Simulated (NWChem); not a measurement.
```
                      SMILES   formula  geometry optimised at
-  -------------------------  --------  ---------------------
A         [SiH2](F)[SiH](O)O  Si2H5O2F          PBE0/def2-SVP
B                     CC(C)F     C3H7F          PBE0/def2-SVP
C  [F][WH]([F])([F])([F])[F]      WHF5          PBE0/def2-SVP
D                        BCl     BH2Cl  PBE0-D3(BJ)/def2-TZVP
```

Problem. Rank by dipole moment, lowest first, as NWChem gives it at M05-2X/def2-SVP; def2 core potentials past Kr. Flexible species stand in one conformer each, which need not be the lowest.

Solution. C (0.24 D), D (0.55 D), B (1.90 D), A (3.37 D)
